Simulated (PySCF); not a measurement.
Species: Cu(py)(vinyl), C7H8CuN (singlet state).
Bonds: Cu1–N2, Cu1–C13, N2–C3, N2–C7, C3–C4, C4–C5, C5–C6, C6–C7, C13–C14. Hydrogens: H8 on C3; H9 on C4; H10 on C5; H11 on C6; H12 on C7; H15 on C13; H16, H17 on C14.

The closed-shell ground state was solved at several levels (PySCF, density fitting, gas phase, non-relativistic). Isolated species at its PBE0-D3(BJ)/def2-SVP geometry, gas phase.

```csv
level,basis functions,HOMO (eV),LUMO (eV),gap (eV),dipole (D)
PBE/pcSseg-1 (pcSseg-2 on Cu),249,-4.45,-2.82,1.63,7.62
B3LYP/pcSseg-1 (pcSseg-2 on Cu),249,-5.32,-2.18,3.14,8.31
PBE/pcJ-1 (pcSseg-1 on Cu),341,-4.38,-2.81,1.57,7.67
CAM-B3LYP/def2-SVPD,258,-6.83,-0.98,5.85,8.74
```

(1) What might PBE0/pcSseg-1 (pcSseg-2 on Cu) (249 basis functions) give for the same quantities?

(2) Over all these levels, which gives the widest orbital gap and which the narrowest?

(3) In the pcSseg-1 (pcSseg-2 on Cu) basis, how does the gap go with the fixed share of exact exchange?

(4) How far do the dipole and the HOMO energy spread over the levels?

Results:

(1) HOMO -5.46 eV, LUMO -2.02 eV, gap 3.44 eV, dipole 8.42 D.

(2) CAM-B3LYP/def2-SVPD (range-separated hybrid) has the widest, 5.85 eV, and PBE/pcJ-1 (pcSseg-1 on Cu) (GGA) the narrowest, 1.57 eV. Functional and basis both differ between the two, so the spread mixes both effects.

(3) PBE (0 %) 1.63 eV; B3LYP (20 %) 3.14 eV; PBE0 (25 %) 3.44 eV. Each rise in the share widens the gap here.

(4) The dipole runs from 7.62 to 8.74 D (mean 8.15 D) and the HOMO from -6.83 to -4.38 eV.

Wall times with 17 atoms in the input: B3LYP/pcSseg-1 Cu:pcSseg-2 NMR shielding, 28 s; PBE0/pcSseg-1 Cu:pcSseg-2 NMR shielding, 42 s; PBE/pcSseg-1 Cu:pcSseg-2 NMR shielding, 44 s; PBE/pcJ-1 Cu:pcSseg-1 indirect spin-spin coupling, 46 s; TDDFT CAM-B3LYP/def2-SVPD, 67 s. They ran on 2 threads of Intel Xeon 6975P-C. This isn't a like-for-like benchmark. The hosts were shared, so the times are rough.
